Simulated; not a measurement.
Q: Db II, configuration [Rn] 5f14 6d2 7s2. All-electron calculation, scalar-relativistic Kohn-Sham, r2SCAN, spin-unpolarised, spherical densities, finite nucleus; meta-GGA in the generalised Kohn-Sham scheme; Fermi nuclear charge, rms radius 5.96 fm (estimated from 0.836 A^(1/3) + 0.57 fm). Program: a radial shooting solver on a logarithmic mesh with Libxc functionals. Some entries of the table are withheld. Estimate them.

orbital  occ.  eigenvalue (hartree)  <r> (bohr)  <1/r> (bohr^-1)
1s          2             -5946.192     0.01105            159.7
2s          2             -1175.338     0.04633              (1)
2p          6             -921.1114     0.04520            28.73
3s          2             -309.8365      0.1202            13.68
3p          6             -241.0921      0.1278            11.21
3d         10             -193.3116      0.1173            10.19
4s          2             -85.54444      0.2571            5.989
4p          6             -63.17868      0.2832              (2)
4d         10             -44.88029      0.2925            4.535
4f         14             -27.01519      0.2806            4.185
5s          2             -20.78926      0.5173            2.786
5p          6             -13.55837      0.5904            2.337
5d         10                   (3)      0.6751            1.979
6s          2              -3.46696       1.113            1.206
6p          6              -1.71666       1.407           0.9226
5f         14              -1.21030      0.8962            1.468
7s          2              -0.49713       2.911           0.4313
6d          2              -0.38987       2.276           0.5635

A: 
(1) 2s <1/r> (bohr^-1): 37.75
(2) 4p <1/r> (bohr^-1): 5.047
(3) 5d eigenvalue (hartree): -7.11866

Timing: the run behind this took 0.24 s of wall time on one thread (processor not recorded).
